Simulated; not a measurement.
A geometry optimisation was started from the structure below. WF6 (intended: bonds 6 F–W), bond W1-F5 stretched by 0.5 A.

```xyz
7

W      0.0347     0.0620     0.0071
F      1.1424    -0.3985    -1.3848
F     -1.0730     0.5225     1.3990
F     -1.1282     0.8484    -1.1785
F     -1.1010    -1.9678    -0.2252
F      0.9275     1.6576     0.1897
F      1.1976    -0.7244     1.1927
```
Charge 0, spin multiplicity 3.

Q: Does this structure survive relaxation with PBE0/def2-TZVP with def2 ECPs, unrestricted as run, and what comes out?

A: After 12 energy evaluations the energy has fallen by 0.61 eV and the intended bonds are there. The end point (C2v): first-order saddle, 94i cm⁻¹. The lowest imaginary mode moves mainly F5, F2, F3.
Displaced along the imaginary mode, the structure relaxes by a further 0.211 eV and now the bonds are those of the previous point (now against before: F–W 1.82/1.88/2.02 against 1.83/1.84/1.89/2.40 Å; sorted bond angles differing by up to 32°, perhaps another electronic state). The end point (C2v): minimum.

Final geometry:
Distances (Å): W1–F2 2.021, W1–F3 1.817, W1–F4 1.881, W1–F5 2.022, W1–F6 1.817, W1–F7 1.881; angles (°): F2–W1–F3 148.0, F2–W1–F4 89.2, F2–W1–F5 57.0, F2–W1–F6 91.2, F2–W1–F7 89.3, F3–W1–F4 90.4, F3–W1–F5 91.1, F3–W1–F6 120.8, F3–W1–F7 90.4, F4–W1–F5 89.2, F4–W1–F6 90.4, F4–W1–F7 178.3, F5–W1–F6 148.1, F5–W1–F7 89.3, F6–W1–F7 90.4.

Another start of this set ends 0.119 eV lower at this level (same bonds; that end against this one: sorted bond angles differing by up to 17°; C2). At the end point <S²> = 2.01. Spin–orbit coupling is left out, which matters for heavy atoms. The multiplicity was held at 3, so all these structures belong to an excited triplet; the ground state of WF6 is the closed-shell d⁰ singlet, a regular octahedron, which was not run here. Bonds are judged by distance (1.2 times the sum of covalent radii, 1.32 for bridging hydrogen, 1.5 where pieces are held stiffly; atoms across a flat four-ring of two O, N, S or halogen bridges, and doubly bridged s-block atoms, are not joined).

The first relaxation and Hessian took roughly 23 core-minutes.
